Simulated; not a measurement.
The numbers below are computed, except where a source is named.
Question: The table gives one normalised radial function P(r) = r R(r) (large component) of Po29+ in [Kr] 4d10 4f9 (r in bohr). Code: a radial shooting solver on a logarithmic mesh with Libxc functionals. Model: Dirac Kohn-Sham, relativistic LDA (MacDonald-Vosko exchange, VWN5 correlation), spin-unpolarised, spherical densities, finite nucleus; open shells fill j = l - 1/2 first; Fermi nuclear charge, rms radius 5.5628 fm.

r	P
0.0008839	0.0000
0.001142	0.0000
0.001487	0.0000
0.001921	0.0000
0.002501	0.0000
0.00323	0.0000
0.004207	0.0000
0.005434	0.0000
0.007075	0.0001
0.00914	0.0001
0.0119	0.0004
0.01537	0.0010
0.02002	0.0027
0.02586	0.0065
0.03367	0.0161
0.04349	0.0369
0.05664	0.0828
0.07316	0.1711
0.09526	0.3360
0.1231	0.5930
0.1602	0.9573
0.207	1.3463
0.2695	1.6454
0.3482	1.6833
0.4533	1.4009
0.5856	0.9190
0.7625	0.4295
0.985	0.1350
1.283	0.0230
1.657	0.0020
2.157	0.0001

Which n and l does it have? It may be an empty orbital.

Answer: n = 4, l = 3: the number of nodes gives n - l - 1 = 0, the rise at small r points to l (this Dirac orbital starts outside the nucleus as r^gamma with gamma = sqrt((l + 1)^2 - (Z/c)^2) = 3.95; the j = 7/2 orbital of l + 1 starts with the same power, but with a smaller coefficient, and then steepens), and the extent must fit the shell. The curve is that of 4f7/2; the two j differ most near the nucleus, where j = l - 1/2 has the larger amplitude, and in heavy atoms j = l - 1/2 is also the more compact. 4f7/2: eigenvalue -1025.6 eV, 0 radial nodes, <r> = 0.382 bohr, 90 % of the charge inside 0.582 bohr.

Cost: the run behind this took 0.12 s of wall time on one thread (processor not recorded).
